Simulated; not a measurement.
Computed with an electronic-structure code on PBE0-D4/def2-TZVP structures; ΔE is electronic, products minus reactants. CCSD(T)/CBS is the MP2 limit (def2-TZVPP, def2-QZVPP) plus CCSD(T) − MP2 in def2-TZVPP, frozen cores. Each species was taken in one conformer, which may not be the lowest.

Reaction (redistribution): `F[SiH]1C=N1` + `C=[CH][Al]([F])[SiH3]` → `[SiH3][SiH]1C=N1` + `C=[CH][Al]([F])[F]`

```csv
species,CCSD(T)/def2-TZVPP energy (Eh)
`F[SiH]1C=N1`,-482.70633
`C=[CH][Al]([F])[SiH3]`,-710.52022
`[SiH3][SiH]1C=N1`,-673.75020
`C=[CH][Al]([F])[F]`,-519.49812
```

Question: Work out ΔE.

Answer: ΔE = (-673.75020) + (-519.49812) − (-482.70633) − (-710.52022) = -0.02177 Eh = -0.59 eV. CCSD(T)/CBS gives -0.60 eV.

Largest T1 diagnostic among the species: 0.017.

In def2-TZVPP, CCSD(T) changes the Hartree–Fock value by −0.17 eV (the triples alone add −0.03 eV) and MP2 changes it by −0.21 eV. From PBE to PBE0 (25 % exact exchange), in def2-TZVPP and without D4, ΔE moves by +0.04 eV.

Wall-clock times of runs on species here: PBE0-D4/def2-TZVP vibrational analysis (3 runs), 59 s to 2.5 min each. They ran on 2 threads of Arm Neoverse V1 (where recorded). Some shared hosts; development build.
